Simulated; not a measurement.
Polarisability of the francium ion Fr7+, [Hg], at imaginary frequency. Method: scalar-relativistic Kohn-Sham, LB94 model potential, spin-unpolarised, spherical densities, finite nucleus; Fermi nuclear charge, rms radius 5.6951 fm; computed with a radial shooting solver on a logarithmic mesh with Libxc functionals. Response by self-consistent Sternheimer equations with the Hartree and adiabatic LDA kernel, the relativistic mass of each level held fixed and spin-orbit coupling left out.

w (hartree)  alpha1(iw) (bohr^3)  alpha2(iw) (bohr^5)
0.00266                    3.624                5.235
0.0143                     3.623                5.234
0.0360                     3.620                5.233
0.0697                     3.610                5.228
0.118                      3.585                5.215
0.186                      3.530                5.187
0.280                      3.421                5.128
0.413                      3.222                5.010
0.605                      2.898                4.781
0.892                      2.443                4.356
1.35                       1.905                3.641
2.12                       1.349                2.640
3.59                      0.8040                1.559
6.94                      0.3437               0.6639
17.5                     0.08816               0.1455

Static values: alpha1 = 3.624 bohr^3 (0.5370 angstrom^3; uncoupled 6.472), alpha2 = 5.235 bohr^5, alpha3 = 19.34 bohr^7. C6 = 15.28, C8 = 131.0, triple-dipole C9 = 37.02 atomic units. One-pole (London) frequency 4 C6 / (3 alpha1^2) = 1.552 hartree, against 4.156 for minus the highest occupied eigenvalue.

Timing: the calculation behind this took 1.5 s of wall time on one thread (processor not recorded).
